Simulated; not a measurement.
`CN([SiH2]Cl)[SiH2]Cl` and `C[N]([SiH2]Cl)[GeH2][Cl]` differ in one atom or group.

PBE0-D4/def2-TZVP geometries, multiplicity 1. Each molecule was computed in one conformer, which needn't be the lowest.

Scalar relativity is left out up to krypton.

```tsv
property	`CN([SiH2]Cl)[SiH2]Cl`
HOMO–LUMO gap (B3LYP/def2-TZVPP) / eV	7.65
LUMO energy (B3LYP/def2-TZVPP) / eV	0.02
LUMO energy (ωB97M-V/def2-TZVPP) / eV	1.94
HOMO–LUMO gap (ωB97M-V/def2-TZVPP) / eV	12.09
HOMO–LUMO gap (PBE/def2-TZVPP) / eV	5.87
size of the dipole moment (ωB97M-V/def2-TZVPP) / D	0.84
```

(1) What does the change do to each property? (Estimate.)

## Answers

(1) The calculation gave: 
| property | `C[N]([SiH2]Cl)[GeH2][Cl]` | shift |
| --- | --- | --- |
| HOMO–LUMO gap (B3LYP/def2-TZVPP) / eV | 6.99 | -0.66 |
| LUMO energy (B3LYP/def2-TZVPP) / eV | -0.45 | -0.47 |
| LUMO energy (ωB97M-V/def2-TZVPP) / eV | 1.68 | -0.26 |
| HOMO–LUMO gap (ωB97M-V/def2-TZVPP) / eV | 11.63 | -0.46 |
| HOMO–LUMO gap (PBE/def2-TZVPP) / eV | 5.24 | -0.63 |
| size of the dipole moment (ωB97M-V/def2-TZVPP) / D | 0.72 | -0.12 |

With PBE0 the HOMO rises by 0.20 eV and the LUMO falls by 0.36 eV, so the gap narrows by about 0.56 eV. PBE moves the HOMO by 0.20 eV and ωB97M-V by 0.21 eV. Dipoles are sizes alone; their direction can turn.

B3LYP here is the variant with VWN-RPA as its local correlation; programs differ in this.

Positive LUMOs are unbound, so they and the gaps depend on the basis.

Wall times of runs on species here (13 atoms): PBE0-D4/def2-TZVPP single point (2 runs), 3 to 3.6 s each; wB97M-V/def2-TZVPP single point (2 runs), 3.9 to 8.5 s each; PBE0-D4/def2-TZVP relaxation (2 runs), 63 to 80 s each. They ran on one NVIDIA H100 GPU, with 2 threads of AMD EPYC 7R13. The hosts and some GPUs were shared, and the program was a development build.
